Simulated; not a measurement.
Calculated with an electronic-structure code (gas phase, PBE0-D4/def2-TZVP geometries, no zero-point term in ΔE). CCSD(T)/CBS is the MP2 limit (def2-TZVPP, def2-QZVPP) plus CCSD(T) − MP2 in def2-TZVPP, frozen cores. DFT in def2-TZVPP. HSE06 is defined as in plane-wave codes. Scalar relativity is left out up to krypton. Each species was taken in one conformer, which may not be the lowest.

Reaction (formal exchange of groups at a Zn–O bond): `C[O][Zn][CH3]` + `N=COCF` → `[CH3][Zn][O]C=N` + `COCF`

Problem. Is it downhill or uphill in electronic energy at CCSD(T)/CBS, and by how much? (An estimate is asked.)

Solution. The program gave: Downhill: ΔE = -13.1 kcal/mol.

Problem. What do these levels give: B97M-V, HSE06-D4, ωB97M-V, PBE-QIDH, BLYP, BHLYP, CAM-B3LYP, HF/def2-TZVPP, CCSD/def2-TZVPP, HF/def2-QZVPP, SCS-MP2/def2-QZVPP, HF/CBS(def2)? (An estimate is asked.)

Solution. Computed: B97M-V -13.3, HSE06-D4 -13.2, ωB97M-V -13.2, PBE-QIDH -13.3, BLYP -12.7, BHLYP -13.5, CAM-B3LYP -13.0, HF/def2-TZVPP -14.3, CCSD/def2-TZVPP -13.2, HF/def2-QZVPP -14.2, SCS-MP2/def2-QZVPP -12.8, HF/CBS(def2) -14.2 kcal/mol.

Largest T1 diagnostic among the species: 0.016.

Leaving LDA and LC-ωPBE aside and taking each functional with its dispersion term where it has one, the values, not all of them listed here, spread over 0.8 kcal/mol, from BHLYP-D4 to revPBE-D4. At CCSD(T), def2-SVP lies −2.2 kcal/mol from the extrapolated value and def2-TZVPP −0.1 kcal/mol.

Wall-clock times of runs on species here (9 to 10 atoms): revPBE-D4/def2-TZVPP single point (4 runs), 1.1 to 9 s each on 2 to 4 threads; PBE0-D4/def2-TZVP vibrational analysis (4 runs), 52 s to 2.9 min each on 2 to 4 threads, plus one NVIDIA H100 GPU for one of the runs. They ran on various AMD EPYC and Arm Neoverse processors. The hosts and some GPUs were shared with other jobs. The program was a development build.
